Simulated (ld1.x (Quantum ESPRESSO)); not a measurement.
**Pseudopotential generation for Se: ultrasoft, Wu–Cohen, scalar-relativistic.**

The input file (ld1.x (Quantum ESPRESSO) 7.5):

```
&input
   title='Se', zed=34., rel=1, dft='WC', iswitch=3,
   config='[Ar] 3d10 4s2 4p4 4d-2',
   nld=3, rlderiv=2.00, eminld=-3.0, emaxld=5.0, deld=0.02
 /
 &inputp
   pseudotype=3, tm=.true., lloc=-1, rcloc=1.35,
   nlcc=.false.,
   file_pseudopw='Se.UPF', file_wfcaegen='ae.wfc', file_wfcncgen='nc.wfc', file_beta='beta', file_chi='chi', file_wfcusgen='us.wfc'
 /
6
4S  1  0   2.00   0.00  1.10  1.35  0.0
4S  1  0   0.00  -0.90  1.10  1.35  0.0
4P  2  1   4.00   0.00  1.55  1.85  0.0
4P  2  1   0.00   1.10  1.55  1.85  0.0
4D  3  2  -2.00   0.15  1.35  1.65  0.0
4D  3  2  -2.00   2.60  1.35  1.65  0.0
 &test
   configts(1)='4s2 4p4'
 /
```

Command:

```bash
ld1.x < Se.in > Se.out
```

Resulting log (shortened: banner, matrices, multipoles, cross overlaps and the repeated all-electron block are left out):

```
Program LD1 v.7.5
     --------------------------- All-electron run ----------------------------

     Se
     scalar relativistic calculation

     atomic number is 34.00
     dft =WC   lsd =0 sic =0 latt =0  beta=0.20 tr2=1.0E-14
     Exchange-correlation= WC
                           (   1   4  11   4   0   0   0)
     mesh =1211 r(mesh) =  99.34906 a.u. xmin = -7.00 dx = 0.01250
     1 Ry =  13.60569312 eV, c = 137.03599908

     n l     nl                  e(Ry)          e(Ha)          e(eV)
     1 0     1S 1( 2.00)      -918.9076      -459.4538    -12502.3742
     2 0     2S 1( 2.00)      -118.0900       -59.0450     -1606.6963
     2 1     2P 1( 6.00)      -103.9053       -51.9526     -1413.7031
     3 0     3S 1( 2.00)       -15.6693        -7.8347      -213.1919
     3 1     3P 1( 6.00)       -11.2333        -5.6167      -152.8374
     3 2     3D 1(10.00)        -3.9041        -1.9520       -53.1176
     4 0     4S 1( 2.00)        -1.2725        -0.6363       -17.3137
     4 1     4P 1( 4.00)        -0.4785        -0.2392        -6.5097

     final scf error:  8.9E-15 reached in  40 iterations

     Etot =   -4858.906968 Ry,   -2429.453484 Ha,  -66108.797119 eV

     Ekin =    4958.105064 Ry,    2479.052532 Ha,   67458.455976 eV
     Encl =  -11715.294905 Ry,   -5857.647452 Ha, -159394.707321 eV
     Eh   =    2072.857432 Ry,    1036.428716 Ha,   28202.662110 eV
     Exc  =    -174.574560 Ry,     -87.287280 Ha,   -2375.207885 eV

     normalization and overlap integrals

     s(1S/1S) =  1.000000  <r> =   0.0441  <r2> =    0.0026  r(max) =   0.0287
     s(2S/2S) =  1.000000  <r> =   0.1960  <r2> =    0.0453  r(max) =   0.1651
     s(2P/2P) =  1.000000  <r> =   0.1711  <r2> =    0.0359  r(max) =   0.1318
     s(3S/3S) =  1.000000  <r> =   0.5744  <r2> =    0.3799  r(max) =   0.5021
     s(3P/3P) =  1.000000  <r> =   0.5898  <r2> =    0.4082  r(max) =   0.5021
     s(3D/3D) =  1.000000  <r> =   0.6309  <r2> =    0.4984  r(max) =   0.4544
     s(4S/4S) =  1.000000  <r> =   1.7928  <r2> =    3.6975  r(max) =   1.5085
     s(4P/4P) =  1.000000  <r> =   2.2931  <r2> =    6.2200  r(max) =   1.7970

     ------------------------ End of All-electron run ------------------------

     --------------------- Generating US pseudopotential ---------------------

      Generating local potential from pseudized AE potential:
      Matching radius rcloc =   1.3500

      Local pseudo, rcloc= 1.348 Estimated cut-off energy=    13.49 Ry

      Wfc   4S  rcut= 1.104  Using Troullier-Martins method
      Wfc-us  4S rcutus= 1.348  Estimated cut-off energy=    23.34 Ry

      Wfc   4S  rcut= 1.104  Using Troullier-Martins method
      Wfc-us  4S rcutus= 1.348  Estimated cut-off energy=    23.78 Ry

      Wfc   4P  rcut= 1.566  Using Troullier-Martins method
      Wfc-us  4P rcutus= 1.866  Estimated cut-off energy=    21.62 Ry

      Wfc   4P  rcut= 1.566  Using Troullier-Martins method
      Wfc-us  4P rcutus= 1.866  Estimated cut-off energy=    25.15 Ry

      Wfc   4D  rcut= 1.348  Using Troullier-Martins method
      Wfc-us  4D rcutus= 1.646  Estimated cut-off energy=    37.85 Ry

      Wfc   4D  rcut= 1.348  Using Troullier-Martins method
      Wfc-us  4D rcutus= 1.646  Estimated cut-off energy=    40.88 Ry

     ------------------- End of pseudopotential generation -------------------

     Computing logarithmic derivative in   1.99852
     Computing logarithmic derivative in   1.99852
     Computing the partial wave expansion
     R is outside the sphere for l=    0 j= 0.00
     R is outside the sphere for l=    0 j= 0.00
     R is outside the sphere for l=    1 j= 0.00
     R is outside the sphere for l=    1 j= 0.00
     R is outside the sphere for l=    2 j= 0.00
     R is outside the sphere for l=    2 j= 0.00

     ---------------------- Testing the pseudopotential ----------------------

     Se
     scalar relativistic calculation

     atomic number is 34.00   valence charge is  6.00
     dft =WC   lsd =0 sic =0 latt =0  beta=0.20 tr2=1.0E-14
     mesh =1211 r(mesh) =  99.34906 xmin = -7.00 dx = 0.01250

     n l     nl             e AE (Ry)        e PS (Ry)    De AE-PS (Ry)
     1 0     4S   1( 2.00)       -1.27254       -1.27255        0.00001
     2 1     4P   1( 4.00)       -0.47845       -0.47846        0.00000

     eps = 6.2E-15  iter =  3

     Etot =   -4858.906968 Ry,   -2429.453484 Ha,  -66108.797119 eV
     Etotps =   -18.667517 Ry,      -9.333758 Ha,    -253.984502 eV

     Ekin =       6.817677 Ry,       3.408838 Ha,      92.759218 eV
     Encl =     -40.759028 Ry,     -20.379514 Ha,    -554.554827 eV
     Ehrt =      15.349433 Ry,       7.674716 Ha,     208.839670 eV
     Ecxc =      -3.809611 Ry,      -1.904805 Ha,     -51.832394 eV
     Epseu=       3.734013 Ry,       1.867006 Ha,      50.803832 eV

     ---------------------- End of pseudopotential test ----------------------
```

Note: ghost states, extra bound levels that the all-electron valence spectrum of the same l lacks: s at -48.8 eV, d at -9.6 eV. A true bound ghost makes a file unfit for plane-wave use.

Generation and configuration tests took about 1.4 s on one core of a shared server CPU.

Transferability test of the new file with ld1.x, input:

```
&input
   title='Se', zed=34., rel=1, dft='WC', iswitch=2,
   config='[Ar] 3d10 4s2 4p4 4d-2'
 /
 &test
   file_pseudo='Se.UPF', nconf=8,
   configts(1)='4s2 4p4',
   configts(2)='4s2 4p3',
   configts(3)='4s2 4p2',
   configts(4)='4s2 4p1',
   configts(5)='4s1 4p4',
   configts(6)='4s0 4p6',
   configts(7)='4s1 4p5',
   configts(8)='4s2 4p3.5'
 /
```

```bash
ld1.x < Se.test.in > Se.test.out
```

Pseudopotential blocks of its output, shortened (energy terms left out):

```
     ---------------------- Testing the pseudopotential ----------------------

     n l     nl             e AE (Ry)        e PS (Ry)    De AE-PS (Ry)
     1 0     4S   1( 2.00)       -1.27254       -1.27255        0.00001
     2 1     4P   1( 4.00)       -0.47845       -0.47846        0.00000

     eps = 6.2E-15  iter =  3

     Etot =   -4858.906968 Ry,   -2429.453484 Ha,  -66108.797119 eV
     Etotps =   -18.667517 Ry,      -9.333758 Ha,    -253.984502 eV

     ---------------------- End of pseudopotential test ----------------------

          ---------------------- Testing the pseudopotential ----------------------

     n l     nl             e AE (Ry)        e PS (Ry)    De AE-PS (Ry)
     1 0     4S   1( 2.00)       -1.97851       -1.97886        0.00035
     2 1     4P   1( 3.00)       -1.13450       -1.13463        0.00013

     eps = 6.1E-15  iter =  9

     Etot =   -4858.108899 Ry,   -2429.054450 Ha,  -66097.938844 eV
     Etotps =   -17.869249 Ry,      -8.934625 Ha,    -243.123525 eV
     dEtot_ae =       0.798069 Ry
     dEtot_ps =       0.798267 Ry,   Delta E=      -0.000199 Ry

     ---------------------- End of pseudopotential test ----------------------

          ---------------------- Testing the pseudopotential ----------------------

     n l     nl             e AE (Ry)        e PS (Ry)    De AE-PS (Ry)
     1 0     4S   1( 2.00)       -2.77358       -2.77408        0.00050
     2 1     4P   1( 2.00)       -1.87648       -1.87647       -0.00002

     eps = 2.0E-15  iter = 12

     Etot =   -4856.609838 Ry,   -2428.304919 Ha,  -66077.543068 eV
     Etotps =   -16.369845 Ry,      -8.184923 Ha,    -222.723092 eV
     dEtot_ae =       2.297130 Ry
     dEtot_ps =       2.297671 Ry,   Delta E=      -0.000541 Ry

     ---------------------- End of pseudopotential test ----------------------

          ---------------------- Testing the pseudopotential ----------------------

     n l     nl             e AE (Ry)        e PS (Ry)    De AE-PS (Ry)
     1 0     4S   1( 2.00)       -3.63593       -3.63545       -0.00048
     2 1     4P   1( 1.00)       -2.68416       -2.68282       -0.00134

     eps = 5.8E-15  iter = 11

     Etot =   -4854.334630 Ry,   -2427.167315 Ha,  -66046.587298 eV
     Etotps =   -14.094804 Ry,      -7.047402 Ha,    -191.769579 eV
     dEtot_ae =       4.572337 Ry
     dEtot_ps =       4.572712 Ry,   Delta E=      -0.000375 Ry

     ---------------------- End of pseudopotential test ----------------------

          ---------------------- Testing the pseudopotential ----------------------

     n l     nl             e AE (Ry)        e PS (Ry)    De AE-PS (Ry)
     1 0     4S   1( 1.00)       -2.04144       -2.03902       -0.00242
     2 1     4P   1( 4.00)       -1.18491       -1.18518        0.00027

     eps = 9.8E-15  iter = 11

     Etot =   -4857.258627 Ry,   -2428.629314 Ha,  -66086.370303 eV
     Etotps =   -17.019937 Ry,      -8.509969 Ha,    -231.568046 eV
     dEtot_ae =       1.648341 Ry
     dEtot_ps =       1.647579 Ry,   Delta E=       0.000761 Ry

     ---------------------- End of pseudopotential test ----------------------

          ---------------------- Testing the pseudopotential ----------------------

     n l     nl             e AE (Ry)        e PS (Ry)    De AE-PS (Ry)
     1 0     4S   1( 0.00)       -1.39073       -1.37659       -0.01414  !
     2 1     4P   1( 6.00)       -0.56641       -0.56632       -0.00009

     eps = 2.6E-15  iter = 16

     Etot =   -4857.287919 Ry,   -2428.643960 Ha,  -66086.768841 eV
     Etotps =   -17.057076 Ry,      -8.528538 Ha,    -232.073346 eV
     dEtot_ae =       1.619049 Ry
     dEtot_ps =       1.610440 Ry,   Delta E=       0.008608 Ry

     ---------------------- End of pseudopotential test ----------------------

          ---------------------- Testing the pseudopotential ----------------------

     n l     nl             e AE (Ry)        e PS (Ry)    De AE-PS (Ry)
     1 0     4S   1( 1.00)       -1.33366       -1.33105       -0.00261
     2 1     4P   1( 5.00)       -0.52389       -0.52399        0.00010

     eps = 3.0E-16  iter = 14

     Etot =   -4858.104997 Ry,   -2429.052498 Ha,  -66097.885748 eV
     Etotps =   -17.866623 Ry,      -8.933311 Ha,    -243.087788 eV
     dEtot_ae =       0.801971 Ry
     dEtot_ps =       0.800894 Ry,   Delta E=       0.001077 Ry

     ---------------------- End of pseudopotential test ----------------------

          ---------------------- Testing the pseudopotential ----------------------

     n l     nl             e AE (Ry)        e PS (Ry)    De AE-PS (Ry)
     1 0     4S   1( 2.00)       -1.61252       -1.61269        0.00017
     2 1     4P   1( 3.50)       -0.79407       -0.79413        0.00007

     eps = 1.0E-15  iter = 11

     Etot =   -4858.590015 Ry,   -2429.295008 Ha,  -66104.484760 eV
     Etotps =   -18.350494 Ry,      -9.175247 Ha,    -249.671193 eV
     dEtot_ae =       0.316953 Ry
     dEtot_ps =       0.317022 Ry,   Delta E=      -0.000070 Ry

     ---------------------- End of pseudopotential test ----------------------
```
